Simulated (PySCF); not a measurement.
## Two-component Hartree-Fock for Fm⁶⁵⁺ (fermium, charge +65)

Start: [Ar] 3d10 4s2 4p5; 4p1/2 filled at m_j = -1/2, +1/2; 4p3/2 filled at m_j = -1/2, +1/2, +3/2. Calculated with PySCF 2.14 in an uncontracted even-tempered set (15 s from 12 bohr⁻², ratio 2.8; 14 p from 16 bohr⁻², ratio 2.8; 8 d from 29 bohr⁻², ratio 2.8; 4 f from 69 bohr⁻², ratio 3): generalised Hartree-Fock with the X2C-1e Hamiltonian and a Gaussian nucleus; one run each with spin-orbit coupling (SO) switched off, then screened by Boettger's factors.

```tsv
spinor shell	electrons	ε, spin-free (eV)	ε, screened SO (eV)	weight of nominal j (screened SO)	rms radius, screened SO (bohr)
1s1/2	2	-147009.2	-146866.2	1.000	0.0134
2s1/2	2	-31876.2	-31827.8	1.000	0.0542
2p1/2	2	-26514.2	-30908.6	1.000	0.0450
2p3/2	4	-26514.2	-25053.8	1.000	0.0556
3s1/2	2	-11182.2	-11164.1	1.000	0.138
3p1/2	2	-9685.1	-10759.4	1.000	0.130
3p3/2	4	-9685.1	-9310.5	1.000	0.149
3d3/2	4	-8552.9	-8713.7	1.000	0.128
3d5/2	6	-8552.9	-8431.8	1.000	0.133
4s1/2	2	-5318.7	-5312.5	1.000	0.287
4p1/2	2	-4786.6	-5143.1	1.000	0.278
4p3/2	3	-4786.6	-4660.1	1.000	0.302
```

```tsv
quantity	spin-free	screened SO
E (hartree)	-31010.54023	-31169.64664
M_J	3/2	3/2
⟨J²⟩	3.750	3.750
⟨L²⟩	2.000	2.275
⟨S²⟩	0.750	1.026
```

Each row is a mean over spinors that exchange with the open shell spreads, by up to 18.665 eV (4s1/2).

Breit and QED terms are absent; they matter most for the inner s and p1/2 levels.

Densities and radii are taken from the X2C orbitals without a picture-change correction, which distorts them close to the nucleus.

Without spin-orbit coupling the j labels of p, d and f shells carry no meaning; the spin-free column gives the mean over the occupied spinors of each nl shell.

Run times: of two timed runs behind this, the shorter took 9.9 s of wall time and the longer 10 s, on one thread of AMD EPYC 7R43. The hosts were shared, so the times are rough. Work shared with other runs, such as the integrals, isn't counted.
